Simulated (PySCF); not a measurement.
# Ra⁷⁷⁺ (radium, charge +77) across methods

[Ne] 3s1, 2S determinant. Computed with PySCF 2.14 in an even-tempered Gaussian basis (16 s from 27 bohr⁻², ratio 2.5; 10 p from 35 bohr⁻², ratio 2.5; 4 d from 120 bohr⁻², ratio 2.7; 4 f from 190 bohr⁻², ratio 2.7), with the non-relativistic Hamiltonian (point nucleus). The B2PLYP total includes its PT2 part (frozen core); its orbital energies are those of the SCF part.

```csv
method,E (hartree),mean ε 2p α (eV),mean ε 2p β (eV),mean ε 3s α (eV),Σ⟨r²⟩ (bohr²),⟨S²⟩
r2SCAN,-15088.30,-22185.3,-22180.5,-9647.4,0.06985,0.750
B2PLYP,-15088.37,-22266.1,-22260.3,-9675.5,0.06982,0.750
PBE0,-15087.55,-22210.7,-22205.2,-9660.1,0.06982,0.750
M06-2X,-15088.32,-22261.8,-22257.7,-9673.0,0.06982,0.750
PBE,-15087.23,-22161.2,-22156.1,-9646.8,0.06981,0.750
LDA,-15077.66,-22154.1,-22149.1,-9644.1,0.06984,0.750
```

Q: Estimate the same row for UHF.

A: E (hartree) = -15088.02457; mean ε 2p α (eV) = -22357.3; mean ε 2p β (eV) = -22350.4; mean ε 3s α (eV) = -9699.3; Σ⟨r²⟩ (bohr²) = 0.06983; ⟨S²⟩ = 0.750.

A non-relativistic calculation at this Z misses sizeable relativistic shifts. Spin-orbit coupling, which splits the p, d and f shells strongly at this Z, is absent.
